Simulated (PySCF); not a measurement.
Isomers of C3H5N. Isolated molecules, 0 K electronic values unless said otherwise. One relaxed conformer stands for each flexible species; it need not be the lowest. Strings in code marks are SMILES.

The four lowest singlet excitations (Tamm–Dancoff). Computed with PBE-D3(BJ)/def2-TZVP // B3LYP-D3(BJ)/def2-TZVP run with PySCF. Excitations are Tamm–Dancoff values on a coarser integration grid. The basis has no diffuse functions, so Rydberg states are missing or too high.

```json
[
 {"state": "S1", "energy (eV)": "4.66", "wavelength (nm)": "266", "oscillator strength": "0.003"},
 {"state": "S2", "energy (eV)": "6.27", "wavelength (nm)": "198", "oscillator strength": "0.029"},
 {"state": "S3", "energy (eV)": "6.50", "wavelength (nm)": "191", "oscillator strength": "0.001"},
 {"state": "S4", "energy (eV)": "6.83", "wavelength (nm)": "181", "oscillator strength": "0.014"}
]
```

Task: Identify which member gives these states.
A. `C=C=NC`
B. `C=CN=C` (C–C–N–C torsion 180°)
C. `C#CCN`
D. `N=C1CC1`

Result: D, `N=C1CC1`
